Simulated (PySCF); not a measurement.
C₄H₉NO, singlet, geometry from GFN2-xTB. Base run: DF-PBE0/3-21G (PySCF).

The PySCF input:
```python
from pyscf import gto, scf, dft

mol = gto.M(
    atom='''
C    -1.67732196   -0.50074772   -0.65125544
N    -0.57422778   -0.00792134    0.14175086
C    -0.86869143    0.33280828    1.51208061
C     0.67424499   -0.00386145   -0.38905005
C     1.78455202    0.44966916    0.53412904
O     0.88585823   -0.33651426   -1.53961564
H    -2.44944444    0.26546260   -0.74932265
H    -1.29193779   -0.75297076   -1.63723256
H    -2.11223673   -1.39244003   -0.19336541
H    -0.34513720    1.23939610    1.81400081
H    -0.59346284   -0.47578459    2.19769932
H    -1.93881019    0.51078421    1.60496050
H     2.72960926    0.32720761    0.01256754
H     1.66052237    1.49927813    0.79283406
H     1.79692460   -0.14057928    1.44710246
''',
    basis='3-21g',
    verbose=3,
)

mf = dft.RKS(mol)
mf.xc = 'pbe0'
mf = mf.density_fit(auxbasis='def2-universal-jkfit')
mf.kernel()
```

Each row names what was changed in the base input (with any setting that the change needs).

```tsv
change	basis functions	E (Eh)	HOMO (eV)	HOMO-LUMO gap (eV)	dipole (D)	core-seconds (rough)
base	72	-285.91429	-6.33	7.91	3.72	6
basis = LANL2DZ	72	-287.44384	-6.71	7.86	4.37	7
basis = 6-31G	72	-287.40229	-6.58	7.81	4.10	7
basis = def2-SV(P)	102	-287.26241	-6.75	7.91	3.84	9
basis = 6-31G*	102	-287.48728	-6.58	7.93	3.78	9
basis = def2-SVP	129	-287.28469	-6.72	7.90	3.84	10
basis = pcseg-1	129	-287.43776	-6.85	7.86	4.05	10
basis = cc-pVDZ	129	-287.50787	-6.61	7.87	3.72	10
basis = 6-311G**	162	-287.56655	-6.75	7.80	3.87	10
basis = def2-SVPD	195	-287.30449	-6.95	7.36	4.03	20
basis = aug-cc-pVDZ	219	-287.52860	-6.87	6.60	3.97	20
basis = aug-pcseg-1	219	-287.45210	-6.89	6.59	3.97	20
basis = def2-TZVP	240	-287.60198	-6.86	7.70	3.92	20
```

Totals compare only among sets that treat the same electrons; sets with core potentials leave the core out.
